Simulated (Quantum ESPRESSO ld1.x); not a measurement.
U72+, 20 electrons, occupied as [Ar] 3d2 (the NIST ground configuration). Calculated with ld1.x of Quantum ESPRESSO 7.5: scalar-relativistic Kohn-Sham, LDA (Slater exchange, Perdew-Zunger correlation), spin-polarised, spherical densities, point nucleus; open shells are filled with parallel spins first.

Unscreened Slater integrals over Kohn-Sham orbitals (hartree). They are taken over the spin-up orbitals. Empty in this configuration: 4p, 4s.

integral     value
F0(4p,4p)   3.2510
F2(4p,4p)   1.6640
F0(4p,4s)   3.2959
G1(4p,4s)   2.1915
F0(4p,3d)   4.0893
F2(4p,3d)   1.2455
G1(4p,3d)  0.39735
G3(4p,3d)  0.41013
F0(4p,3p)   4.0085
F2(4p,3p)   1.3316
G0(4p,3p)  0.36870
G2(4p,3p)  0.43964
F0(4s,4s)   3.3463
F0(4s,3d)   4.1658
G2(4s,3d)  0.41682
F0(4s,3p)   4.0813
G1(4s,3p)  0.43868
F0(3d,3d)   7.0946
F2(3d,3d)   3.6765
F4(3d,3d)   2.3808
F0(3d,3p)   6.5913
F2(3d,3p)   3.1567
G1(3d,3p)   3.3385
G3(3d,3p)   2.2468
F0(3p,3p)   6.3102
F2(3p,3p)   3.1365

Derived for the open shells (J is the average intra-shell exchange parameter used in DFT+U). 3d: Racah B = F2/49 - 5 F4/441 = 0.04804 hartree, C = 35 F4/441 = 0.1890 hartree, C/B = 3.93, F4/F2 = 0.648, J = (F2 + F4)/14 = 0.4327 hartree.

Time and hardware: the run behind this took 0.69 s on one thread (processor not recorded).
